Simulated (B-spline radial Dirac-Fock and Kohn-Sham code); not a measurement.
K-line shifts caused by a second vacancy in Mt⁷⁺

System: the Mt⁷⁺ ion, configuration [Rn] 5f14 6d2 (predicted ground configuration).

Calculated with an atomic code on a B-spline grid, using Dirac-Fock energy differences between relaxed states, corrected for Breit and QED terms. Each two-hole energy is an average over J within one jj subconfiguration, not an observable level; in light atoms, where LS coupling holds, the j-resolved values are not observed lines, and for a K spectator the Kα1 hypersatellite is nearly forbidden. Correlation energy is missing from these numbers.

Lines without a spectator: Kα2 (K-L2) 142596.8 eV, Kα1 (K-L3) 151771.4 eV, Kβ3 (K-M2) 168214.3 eV, Kβ1 (K-M3) 170433.6 eV. Shifts in eV with one spectator hole (a dash: not computed, or left out as unreliable):

| spectator hole | Kα2 | Kα1 | Kβ3 | Kβ1 |
| --- | --- | --- | --- | --- |
| K (1s) | +1972.4 | +2356.0 | +2632.9 | +2726.5 |
| L2 (2p1/2) | +290.6 | +501.9 | – | +699.7 |
| L3 (2p3/2) | +118.3 | +171.3 | +368.6 | – |
| M2 (3p1/2) | – | +91.8 | +136.8 | +167.3 |
| M3 (3p3/2) | -54.4 | – | +73.6 | +82.4 |
| M4 (3d3/2) | -76.0 | +5.13 | – | – |
| M5 (3d5/2) | -57.6 | +5.86 | – | – |

Run: 140 s of CPU time on 1 thread of AMD EPYC 7571 (shared host), peak memory 0.63 GiB.
